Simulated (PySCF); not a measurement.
**Two-component Hartree-Fock for Th⁶³⁺ (thorium, charge +63)**

Start: [Ar] 3d9; 3d3/2 filled at m_j = -3/2, -1/2, +1/2, +3/2; 3d5/2 filled at m_j = -3/2, -1/2, +1/2, +3/2, +5/2. Calculated with PySCF 2.14 in an uncontracted even-tempered set (15 s from 21 bohr⁻², ratio 2.8; 13 p from 27 bohr⁻², ratio 2.8; 8 d from 27 bohr⁻², ratio 2.8; 3 f from 96 bohr⁻², ratio 3): generalised Hartree-Fock with the X2C-1e Hamiltonian and a Gaussian nucleus; one run each with spin-orbit coupling (SO) switched off, then screened by Boettger's factors.

```json
{"spinor shell": "1s1/2", "electrons": "2", "ε, spin-free (eV)": "-114449.1", "ε, screened SO (eV)": "-114382.6", "weight of nominal j (screened SO)": "1.000", "rms radius, screened SO (bohr)": "0.0158"}
{"spinor shell": "2s1/2", "electrons": "2", "ε, spin-free (eV)": "-24641.9", "ε, screened SO (eV)": "-24621.0", "weight of nominal j (screened SO)": "1.000", "rms radius, screened SO (bohr)": "0.0638"}
{"spinor shell": "2p1/2", "electrons": "2", "ε, spin-free (eV)": "-21333.2", "ε, screened SO (eV)": "-23875.3", "weight of nominal j (screened SO)": "1.000", "rms radius, screened SO (bohr)": "0.0535"}
{"spinor shell": "2p3/2", "electrons": "4", "ε, spin-free (eV)": "-21333.2", "ε, screened SO (eV)": "-20412.7", "weight of nominal j (screened SO)": "1.000", "rms radius, screened SO (bohr)": "0.0627"}
{"spinor shell": "3s1/2", "electrons": "2", "ε, spin-free (eV)": "-8981.9", "ε, screened SO (eV)": "-8975.9", "weight of nominal j (screened SO)": "1.000", "rms radius, screened SO (bohr)": "0.160"}
{"spinor shell": "3p1/2", "electrons": "2", "ε, spin-free (eV)": "-8029.3", "ε, screened SO (eV)": "-8655.2", "weight of nominal j (screened SO)": "1.000", "rms radius, screened SO (bohr)": "0.151"}
{"spinor shell": "3p3/2", "electrons": "4", "ε, spin-free (eV)": "-8029.3", "ε, screened SO (eV)": "-7796.5", "weight of nominal j (screened SO)": "1.000", "rms radius, screened SO (bohr)": "0.169"}
{"spinor shell": "3d3/2", "electrons": "4", "ε, spin-free (eV)": "-7217.4", "ε, screened SO (eV)": "-7322.9", "weight of nominal j (screened SO)": "0.999", "rms radius, screened SO (bohr)": "0.145"}
{"spinor shell": "3d5/2", "electrons": "5", "ε, spin-free (eV)": "-7217.4", "ε, screened SO (eV)": "-7144.4", "weight of nominal j (screened SO)": "0.999", "rms radius, screened SO (bohr)": "0.149"}
```

```tsv
quantity	spin-free	screened SO
E (hartree)	-22821.27560	-22892.85558
M_J	5/2	5/2
⟨J²⟩	8.750	8.750
⟨L²⟩	6.000	6.151
⟨S²⟩	0.750	0.901
```

Each row is a mean over spinors that exchange with the open shell spreads, by up to 33.797 eV (3p3/2).

Breit and QED terms are absent; they matter most for the inner s and p1/2 levels.

Densities and radii are taken from the X2C orbitals without a picture-change correction, which distorts them close to the nucleus.

Without spin-orbit coupling the j labels of p, d and f shells carry no meaning; the spin-free column gives the mean over the occupied spinors of each nl shell.

Timing: of two timed runs behind this, the shorter needed 4.6 s of wall time and the longer 5.3 s, on one thread of Arm Neoverse V1. The hosts were shared, so the times are rough. Work shared with other runs, such as the integrals, isn't counted.
